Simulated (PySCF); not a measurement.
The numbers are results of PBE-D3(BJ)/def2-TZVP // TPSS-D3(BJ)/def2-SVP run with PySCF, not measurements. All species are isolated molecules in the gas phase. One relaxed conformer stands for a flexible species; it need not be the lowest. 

Reference species: [Zn(NH2)(Cl)] (neutral, multiplicity 1).

```yaml
charge on the central atom (meta-Löwdin): 1.13 e
charge on the central atom (Mulliken): 0.43 e
```

Changed species: [Zn(NH2)(Br)] (Y = Br; the reference has Y = Cl).

### Question
Give the shifts of the charge on the central atom (meta-Löwdin) and charge on the central atom (Mulliken).

### Answer
the charge on the central atom (meta-Löwdin) falls by 0.03 e, to 1.10 e; the charge on the central atom (Mulliken) decreases by 0.03 e, to 0.40 e.
